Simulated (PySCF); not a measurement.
A series of related molecules.

All values: CAM-B3LYP/def2-SVPD (PySCF) at GFN2-xTB geometries, gas phase, one conformer each. Core orbitals are frozen in the response; Δα² is half the sum of the squared differences of the principal polarisabilities.

Task: Rank by HOMO–LUMO gap, highest first.
A. `C=CS[Si@@H](S)C#N`
B. `C=CS[SiH2]S`
C. `C=CS[Si@@H](S)C[SiH3]`

Result: C (8.54 eV), B (8.31 eV), A (7.99 eV).

Task: Rank by HOMO energy, highest first.
A. `C=CS[Si@@H](S)NC`
B. `C=CS[SiH2]S`
C. `S([Si@H](C#N)S)C=C`

Result: A (-7.90 eV), B (-8.02 eV), C (-8.46 eV).

All values together:

```tsv
SMILES	change	formula	μ (D)	HOMO (eV)	LUMO (eV)	α (Å³)	Δα (Å³)	electrons	α per electron (Å³)
C=CS[SiH2]S	parent	C2H6S2Si	1.48	-8.02	0.29	14.11	8.83	64	0.220
C=CS[Si@@H](S)NC	H on Si replaced by NHCH3	C3H9NS2Si	1.99	-7.90	0.65	17.04	8.46	80	0.213
C=CS[Si@@H](S)C#N	H on Si replaced by CN	C3H5NS2Si	3.14	-8.46	-0.47	15.91	7.91	76	0.209
C=CS[Si@@H](S)C[SiH3]	H on Si replaced by CH2SiH3	C3H10S2Si2	0.40	-7.92	0.62	19.47	6.66	88	0.221
C=CS[Si@@H](S)N[SiH3]	H on Si replaced by NHSiH3	C2H9NS2Si2	1.26	-7.90	0.58	18.67	4.79	88	0.212
```

Conformers: `[CH2:1]=[CH:2][S:3][SiH2:4][SH:5]` with C1–C2–S3–Si4 -166°, C2–S3–Si4–S5 -178°, S3–Si4–S5–H 4°; `[CH2:1]=[CH:2][S:3][Si@@H:4]([SH:5])[NH:6][CH3:7]` with C1–C2–S3–Si4 -173°, C2–S3–Si4–S5 179°, S3–Si4–S5–H -17°, S3–Si4–N6–C7 -179°; `[CH2:1]=[CH:2][S:3][Si@@H:4]([SH:5])[C:6]#[N:7]` with C1–C2–S3–Si4 -164°, C2–S3–Si4–S5 -172°, S3–Si4–S5–H 0°; `[CH2:1]=[CH:2][S:3][Si@@H:4]([SH:5])[CH2:6][SiH3:7]` with C1–C2–S3–Si4 5°, C2–S3–Si4–S5 57°, S3–Si4–S5–H 35°, S3–Si4–C6–Si7 74°; `[CH2:1]=[CH:2][S:3][Si@@H:4]([SH:5])[NH:6][SiH3:7]` with C1–C2–S3–Si4 176°, C2–S3–Si4–S5 -69°, S3–Si4–S5–H -37°, S3–Si4–N6–Si7 51°.

Task: Give the shifts from the parent, `C=CS[SiH2]S`.

Result: 
| SMILES | change in μ (D) | change in HOMO (eV) | change in LUMO (eV) | change in mean α (Å³) |
| --- | --- | --- | --- | --- |
| C=CS[Si@@H](S)NC | +0.51 | +0.12 | +0.36 | +2.93 |
| C=CS[Si@@H](S)C#N | +1.66 | -0.44 | -0.76 | +1.80 |
| C=CS[Si@@H](S)C[SiH3] | -1.08 | +0.10 | +0.33 | +5.36 |
| C=CS[Si@@H](S)N[SiH3] | -0.22 | +0.12 | +0.29 | +4.56 |

Time and hardware: 5 timed runs behind this (TDDFT CAM-B3LYP/def2-SVPD; inputs of 11 to 17 atoms) took 46 s to 2 min of wall time each (median 1.8 min), on one thread of Arm Neoverse N1. The hosts were shared with other jobs, which can slow a run.
